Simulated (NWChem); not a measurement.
System: CHF₂NOSi; SMILES F[Si]1(F)N=CO1

Here is an NWChem input.

```
start job
memory heap 200 mb stack 900 mb global 1100 mb
geometry units angstroms noautosym nocenter noautoz
  F     -0.026898     1.273909     1.277283
  Si    -0.067363     0.324680     0.000000
  F     -0.026898     1.273909    -1.277283
  N     -1.099835    -1.087979     0.000000
  C      0.025464    -1.706902     0.000000
  O      1.139208    -0.902396     0.000000
  H      0.202097    -2.792330     0.000000
end
basis spherical
  F library pcsseg-1
  Si library pcsseg-1
  N library pcsseg-1
  C library pcsseg-1
  O library pcsseg-1
  H library pcsseg-1
end
dft
  xc xpbe96 cpbe96
  iterations 150
end
property
  shielding 6 1 2 4 5 6 7
  efieldgrad
end
task dft property
```

Excerpt of the output:

```
             Northwest Computational Chemistry Package (NWChem) 7.3.0
             --------------------------------------------------------

                             Geometry "geometry" -> ""
                             -------------------------

 Output coordinates in angstroms (scale by  1.889725989 to convert to a.u.)

  No.       Tag          Charge          X              Y              Z
 ---- ---------------- ---------- -------------- -------------- --------------
    1 F                    9.0000    -0.02689800     1.27390900     1.27728300
    2 Si                  14.0000    -0.06736300     0.32468000     0.00000000
    3 F                    9.0000    -0.02689800     1.27390900    -1.27728300
    4 N                    7.0000    -1.09983500    -1.08797900     0.00000000
    5 C                    6.0000     0.02546400    -1.70690200     0.00000000
    6 O                    8.0000     1.13920800    -0.90239600     0.00000000
    7 H                    1.0000     0.20209700    -2.79233000     0.00000000

 Effective nuclear repulsion energy (a.u.)     314.7801776235

  pbe96 is a nonlocal functional; adding pw91lda local functional.
                              NWChem Property Module
                              ----------------------

  itol2e modified to match energy
  convergence criterion.

                                 NWChem DFT Module
                                 -----------------

 Summary of "ao basis" -> "ao basis" (spherical)
 ------------------------------------------------------------------------------
       Tag                 Description            Shells   Functions and Types
 ---------------- ------------------------------  ------  ---------------------
 F                          pcsseg-1                 7       17   3s3p1d
 Si                         pcsseg-1                10       24   4s5p1d
 N                          pcsseg-1                 7       17   3s3p1d
 C                          pcsseg-1                 7       17   3s3p1d
 O                          pcsseg-1                 7       17   3s3p1d
 H                          pcsseg-1                 3        5   2s1p

  itol2e modified to match energy
  convergence criterion.

[...]

          -----------------------------------------
          Chemical Shielding Tensors (GIAO, in ppm)
          -----------------------------------------

                                NWChem CPHF Module
                                ------------------

  scftype          =     RHF
  nclosed          =       27
  nopen            =        0
  variables        =     2349
  # of vectors     =        3
  tolerance        = 0.10D-03
  level shift      = 0.00D+00
  max iterations   =       50
  max subspace     =       30

 SCF residual:    2.0640887295450373E-005

Iterative solution of linear equations
  No. of variables     2349
  No. of equations        3
  Maximum subspace       30
        Iterations       50
       Convergence  1.0D-04

   iter   nsub   residual    time
   ----  ------  --------  ---------
     1      3    7.39D-06      48.1

      Atom:    1  F
        Diamagnetic
    458.6128      0.1356      0.4954
      0.1356    470.8355     15.3451
      0.4954     15.3451    479.1351

        Paramagnetic
   -199.8098      3.4507     13.3920
      3.4507   -171.0570     54.3976
     13.3920     54.3976   -131.9166

        Total Shielding Tensor
    258.8030      3.5863     13.8874
      3.5863    299.7786     69.7427
     13.8874     69.7427    347.2185

           isotropic =     301.9333
          anisotropy =     144.7719

          Principal Components and Axis System
                 1           2           3
              398.4479    260.1004    247.2517

      1         0.0955      0.8898      0.4463
      2         0.5769     -0.4148      0.7037
      3         0.8112      0.1902     -0.5529

      Atom:    2  Si
        Diamagnetic
    878.7785     -1.1864     -0.0000
     -1.1864    884.8059     -0.0000
     -0.0000     -0.0000    880.9786

        Paramagnetic
   -498.3211     23.2668     -0.0000
     23.2668   -479.7706      0.0000
     -0.0000      0.0000   -483.9967

        Total Shielding Tensor
    380.4574     22.0804     -0.0000
     22.0804    405.0352      0.0000
     -0.0000      0.0000    396.9818

           isotropic =     394.1581
          anisotropy =      35.7869

          Principal Components and Axis System
                 1           2           3
              418.0161    396.9818    367.4765

      1         0.5068     -0.0000      0.8621
      2         0.8621     -0.0000     -0.5068
      3         0.0000      1.0000      0.0000

      Atom:    3  N
        Diamagnetic
    326.9097     -4.8895     -0.0000
     -4.8895    331.6477     -0.0000
     -0.0000     -0.0000    305.3730

        Paramagnetic
   -339.9988    -22.3382      0.0000
    -22.3382   -521.2665     -0.0000
      0.0000     -0.0000   -172.9370

        Total Shielding Tensor
    -13.0891    -27.2277      0.0000
    -27.2277   -189.6189     -0.0000
      0.0000     -0.0000    132.4360

           isotropic =     -23.4240
          anisotropy =    -255.4485

          Principal Components and Axis System
                 1           2           3
             -193.7230    132.4360     -8.9850

      1         0.1491      0.0000      0.9888
      2         0.9888     -0.0000     -0.1491
      3         0.0000      1.0000     -0.0000

      Atom:    4  C
        Diamagnetic
    267.9028      2.1827      0.0000
      2.1827    257.7011     -0.0000
      0.0000     -0.0000    236.4104

        Paramagnetic
   -274.7584    -63.7119     -0.0000
    -63.7119   -339.6394     -0.0000
     -0.0000     -0.0000   -147.0453

[...]
```

Level: PBE/pcSseg-1, GIAO. Geometry: optimised at PBE0/def2-SVP. NWChem prints the field gradient with the sign opposite to the second derivative of the potential. The output numbers the shielded atoms by their place in the input's list. The printed shielding anisotropy is the first printed principal value minus the mean of the other two.
